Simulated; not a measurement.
B₂H₇NSi, SMILES `BB(N)[SiH3]`. The species carries charge 0 and has multiplicity 1.

Cartesian coordinates in Å:
```
B 1.6150 0.0027 -0.8046
B 0.2588 -0.4241 0.0224
N -0.1268 -1.6093 0.6370
Si -1.0742 1.1267 0.1326
H 2.5346 0.5567 -0.2670
H 1.6716 -0.0629 -2.0022
H 0.4432 -2.4393 0.6498
H -1.0048 -1.7268 1.1155
H -0.5090 2.3106 0.8384
H -2.2846 0.6811 0.8897
H -1.5239 1.5847 -1.2117
```

List the harmonic frequencies (cm⁻¹, unscaled) at PBE0-D4/def2-TZVP. (Best estimate.)

The calculation gave: 40, 129, 227, 269, 312, 466, 489, 549, 624, 665, 767, 823, 885, 930, 937, 942, 1059, 1177, 1409, 1651, 2175, 2209, 2212, 2559, 2624, 3593, 3681.

Is this a minimum?

Yes, all 27 modes are real.

Give the ideal-gas thermochemistry at 298.15 K and 1 bar (rigid rotor, harmonic oscillator; point group Cs, symmetry number 1).

Zero-point energy 199.8 kJ/mol; H(298) − E = 221.0 kJ/mol; entropy 340.6 J/(mol·K), of which translation 162.0, rotation 108.0, vibration 70.6; G(298) − E = 119.4 kJ/mol. Modes under 100 cm⁻¹ are hindered rotations or soft bends, so the harmonic entropy is rough.

And at 400, 500, 600, 800 and 1000 K?


```
T (K)  H − E (kJ/mol)  S (J/mol/K)  G − E (kJ/mol)
  400           233.5        376.5            82.8
  500           247.7        408.3            43.6
  600           263.6        437.1             1.3
  800           298.9        487.8           -91.3
 1000           337.8        531.2          -193.3
```

Wall-clock times of runs on this molecule (11 atoms): PBE0-D4/def2-TZVP relaxation, 48 s; PBE0-D4/def2-TZVP vibrational analysis, 98 s. They ran on 2 threads of Intel Xeon Platinum 8581C. The hosts were shared, so the times are rough. The program was a development build.
